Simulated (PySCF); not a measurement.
PySCF was given this input:
```python
from pyscf import gto, scf

mol = gto.M(
    atom='''
N    -0.002571    0.000163    1.383954
C     0.002860   -0.000181   -1.539953
C     0.014409    1.124398    0.663539
C    -0.016874   -1.124242    0.663746
C    -0.014810   -1.159869   -0.712972
C     0.017459    1.159701   -0.713185
H     0.026070    2.042966    1.265087
H    -0.030770   -2.042668    1.265462
H    -0.027651   -2.146913   -1.192443
H     0.032081    2.146632   -1.192837
''',
    basis='aug-cc-pvdz',
    charge=-1,
    spin=0,
    verbose=4,
)

mf = scf.RHF(mol)
mf = mf.density_fit(auxbasis='def2-universal-jkfit')
mf.kernel()
```

Q: What does this run give for the HOMO-LUMO gap, Mulliken (on the basis functions themselves) charges in atom order, nuclear repulsion energy?

A: 
The HOMO-LUMO gap is 6.93 eV. The Mulliken (on the basis functions themselves) charges in atom order comes out as N1 -0.67, C2 -1.22, C3 0.41, C4 0.41, C5 0.79, C6 0.79, H7 -0.35, H8 -0.35, H9 -0.40, H10 -0.40 and the nuclear repulsion energy is 196.4418 Eh. Mulliken charges are unreliable with diffuse functions such as those of aug-cc-pVDZ: the negative hydrogens and strongly positive carbons are artefacts of the basis, not real polarity. The LUMO lies above zero, so it is an unbound level, and the gap depends on how diffuse the basis is.
